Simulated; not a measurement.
Reactions of CH9BOSi2 (`B[SiH2]OC[SiH3]`).

Computed with an electronic-structure code on PBE0-D4/def2-TZVP structures; ΔE is electronic, products minus reactants. CCSD(T)/CBS is the MP2 limit (def2-TZVPP, def2-QZVPP) plus CCSD(T) − MP2 in def2-TZVPP, frozen cores. DFT in def2-TZVPP. B3LYP here is the variant with VWN-RPA as its local correlation; programs differ in this. Elements past krypton have def2 core potentials. For Ge, In outer-core shells are correlated without core-valence functions, which leaves a few kJ/mol of doubt a bond. Scalar relativity is left out up to krypton. Each species was taken in one conformer, which may not be the lowest.

| reaction | B3LYP-D4 (kcal/mol) | MP2/CBS(def2) (kcal/mol) | HF/CBS(def2) (kcal/mol) | PBE-D4 (kcal/mol) | CCSD(T)/CBS(def2) (kcal/mol) |
| --- | --- | --- | --- | --- | --- |
| `B[SiH2]OC[SiH3]` + `COB(C)O` → `COB(C)O[SiH3]` + `B[SiH2]OC` | -25.8 | -26.3 | -30.9 | -21.9 | -25.7 |
| `B[SiH2]OC[SiH3]` + `[SiH3][SiH2][SiH2][GeH3]` → `[SiH3][SiH2][SiH2][SiH2][GeH3]` + `B[SiH2]OC` | -7.2 | -6.7 | -4.4 | -9.5 | -7.2 |
| `B[SiH2]OC[SiH3]` + `[OH][In]([SH])[O][SiH3]` → `[SiH3][O][In]([SH])[O][SiH3]` + `B[SiH2]OC` | -28.4 | -29.4 | -35.5 | -23.9 | -28.9 |
| `B[SiH2]OC[SiH3]` + `C=C=C[SiH3]` → `C=C=C([SiH3])[SiH3]` + `B[SiH2]OC` | -8.9 | -10.8 | -9.4 | -8.6 | -9.1 |
| `B[SiH2]OC[SiH3]` + `NC(O)(F)F` → `OC(F)(F)N[SiH3]` + `B[SiH2]OC` | -16.0 | -16.8 | -18.2 | -13.8 | -15.9 |
| `B[SiH2]OC[SiH3]` + `CBS` → `CBS[SiH3]` + `B[SiH2]OC` | -15.9 | -18.2 | -17.6 | -16.1 | -16.8 |
| `B[SiH2]OC[SiH3]` + `BOB[SiH3]` → `BO[SiH2]B` + `[SiH3]BOC[SiH3]` | -8.7 | -8.0 | -4.6 | -10.5 | -8.4 |
| `B[SiH2]OC[SiH3]` + `CBN` → `CBNC[SiH3]` + `B[SiH2]O` | -4.6 | -6.7 | -3.5 | -5.8 | -5.9 |

Largest T1 diagnostic: 0.016, for `[OH][In]([SH])[O][SiH3]`.

Wall-clock times of runs on species here (8 to 17 atoms): PBE-D4/def2-TZVPP single point (20 runs), 1.6 to 15 s each on 2 to 8 threads, plus one NVIDIA H100 GPU for 3 of the runs; PBE0-D4/def2-TZVP vibrational analysis (13 runs), 49 s to 3.4 min each on 2 to 8 threads. They ran on various AMD EPYC, Arm Neoverse and Intel Xeon processors (where recorded). Some hosts and some GPUs were shared, and the program was a development build.
